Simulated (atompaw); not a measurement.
**Scattering properties, PAW (atompaw) potential for neptunium (Np)**

Np (Z = 93), PAW, made with atompaw 4.2.0.5 (PBE, scalar-relativistic). Core [Xe] 4f14, reference 5d10 5f4 6s2 6p6 6d1 7s1.5 7p0 (charge +0.5). Waves: 6s (bound): rc 2.45 bohr; 7s (bound): rc 2.85 bohr; 6p (bound): rc 2.05 bohr; 7p (bound, empty): rc 2.90 bohr; 5d (bound): rc 1.10 bohr; 6d (bound): rc 2.90 bohr; 5f (bound): rc 2.90 bohr; 5f channel at 1.85 Ry: rc 2.90 bohr. Local part: troulliermartins scheme with l = 4 at 0 Ry, radius 2.05 bohr. Core correction: smooth core density matched at 2.75 bohr. Augmentation charge: besselshape compensation charge, radius 2.15 bohr; PAW radius 2.90 bohr; waves and projectors: custom polynom2 7 10 vanderbiltortho.

The phase is arctan(r·u′/u) with u = r·R(r), unwrapped; energies in Ry, scanned from -10 to 5 Ry. A pole is an energy at which the radial function vanishes at the test radius. The pseudo phase is shifted by a multiple of π to meet the all-electron one at the reference energy, and phase errors are pseudo minus all-electron; the curves can meet again beyond the range given. Levels narrower than the energy grid can be missing from the lists of poles.

```json
{"channel": "s", "radius (bohr)": "2.92", "reference energy (Ry)": "-0.50", "poles, all-electron": "-3.82, 2.53", "poles, pseudo": "-3.82, -2.66, 2.23", "unbroken range about the reference energy with phases within 0.05 rad": "-2.6 to 3.0", "phase error 1 Ry above the reference energy (rad)": "-0.008"}
{"channel": "p", "radius (bohr)": "2.92", "reference energy (Ry)": "-0.23", "poles, all-electron": "-1.71, 4.46", "poles, pseudo": "-1.72, 0.45", "unbroken range about the reference energy with phases within 0.05 rad": "-2.2 to 0.2", "phase error 1 Ry above the reference energy (rad)": "-2.700"}
{"channel": "d", "radius (bohr)": "2.92", "reference energy (Ry)": "-0.37", "poles, all-electron": "-7.90, 0.76", "poles, pseudo": "-7.90, 0.13, 2.24", "unbroken range about the reference energy with phases within 0.05 rad": "below -0.1", "phase error 1 Ry above the reference energy (rad)": "-2.857"}
{"channel": "f", "radius (bohr)": "2.92", "reference energy (Ry)": "-0.53", "poles, all-electron": "-0.41, 3.97", "poles, pseudo": "-0.41, 4.67", "unbroken range about the reference energy with phases within 0.05 rad": "-0.6 to 4.2", "phase error 1 Ry above the reference energy (rad)": "+0.024"}
```

An occupied level of the Bessel-basis test differs from the generator's by 0.13 Ry, so cutoffs were not judged. Note: ghost state, extra bound levels that the all-electron valence spectrum of the same l lacks: s at -36.5 eV (other channels not judged).

Phases in the p channel:

```tsv
E (Ry)	all-electron	pseudo
-10.00	1.456	1.449
-9.52	1.453	1.445
-9.04	1.449	1.441
-8.56	1.445	1.437
-8.08	1.441	1.432
-7.60	1.436	1.427
-7.12	1.430	1.421
-6.64	1.424	1.414
-6.16	1.417	1.406
-5.68	1.408	1.396
-5.20	1.398	1.385
-4.72	1.385	1.371
-4.24	1.369	1.353
-3.76	1.345	1.328
-3.28	1.307	1.287
-2.80	1.225	1.201
-2.32	0.786	0.737
-1.84	-1.477	-1.480
-1.36	-1.686	-1.694
-0.88	-1.771	-1.777
-0.40	-1.850	-1.851
0.08	-1.961	-1.980
0.56	-2.180	-4.934
1.04	-2.784	-5.169
1.52	-3.846	-5.400
2.00	-4.313	-5.825
2.48	-4.490	-6.518
2.96	-4.580	-7.077
3.44	-4.636	-7.364
3.92	-4.677	-7.517
4.40	-4.709	-7.609
4.88	-4.737	-7.673
```

The phases are scanned on a grid, which can step over a narrow ghost, so a range of agreement may be shorter than given.

Timing: the atompaw run behind this took 11 s on one thread (processor not recorded).
